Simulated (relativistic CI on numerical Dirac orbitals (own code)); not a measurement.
## Ac LIX: q coefficients and field-shift factors

Method of calculation: Dirac-Coulomb-Breit CI, orbitals from a KLI potential per configuration, derivatives by finite differences, unscaled Slater integrals, QED left out (own radial code, finite nucleus).

Configurations in the expansion (outside the closed core [Ar] 3d10): 4s2.4p, 4s.4p2, 4s2.4d, 4p3, 4s2.4f, 4s.4p.4d, 4s.4p.4f, 4p.4d2. Levels of other configurations are missing.

With x = (α/α₀)² − 1 an excitation energy changes as ω = ω₀ + qx; K = 2q/ω₀ is the relative enhancement. Terms are leading LS components, so labels can repeat. The field-shift factor is F = δν/δ⟨r²⟩ for the transition from the lowest level.

Lowest level 4s2.4p 2P°_1/2.

```tsv
Level	ω₀ (cm⁻¹)	q (cm⁻¹)	K	F (GHz/fm²)
4s.4p2 4P_1/2	1148251	301300	0.525	-9580
4s2.4p 2P°_3/2	2127058	2.876e+06	2.7	-1190
4s.4p2 4P_3/2	3116455	3.153e+06	2.02	-10600
4s.4p2 2D_5/2	3215248	3.161e+06	1.97	-10600
4s.4p2 2D_3/2	3352426	3.152e+06	1.88	-10200
4s.4p2 2P_1/2	3376868	3.149e+06	1.87	-10700
4s2.4d 2D_3/2	3904091	2.998e+06	1.54	-1570
4s2.4d 2D_5/2	4322274	3.462e+06	1.6	-1230
4p3 2P°_3/2	4467748	3.455e+06	1.55	-19700
4s.4p.4d 4F°_3/2	4780588	3.259e+06	1.36	-10800
4s.4p.4d 4F°_5/2	4870666	3.281e+06	1.35	-10700
4s.4p.4d 4D°_1/2	5018237	3.289e+06	1.31	-10700
4s.4p.4d 4D°_3/2	5041106	3.308e+06	1.31	-10900
4s.4p2 4P_5/2	5307614	6.003e+06	2.26	-11700
4s.4p.4d 4P°_5/2	5309429	3.722e+06	1.4	-10600
4s.4p.4d 4F°_7/2	5378867	3.746e+06	1.39	-10500
4s.4p.4d 2F°_5/2	5447721	3.751e+06	1.38	-10700
4s.4p.4d 2D°_3/2	5468025	3.759e+06	1.37	-11000
4s.4p2 2S_1/2	5499898	6.025e+06	2.19	-11800
4s.4p2 2P_3/2	5540535	6.014e+06	2.17	-11800
4s2.4f 2F°_5/2	6117155	3.483e+06	1.14	-1160
4s2.4f 2F°_7/2	6255893	3.599e+06	1.15	-1180
4p3 4S°_3/2	6558575	6.298e+06	1.92	-21100
```

At this charge energies of transitions that change n are usually good to better than 1 %, and those within a shell (Δn = 0) to a few per cent.
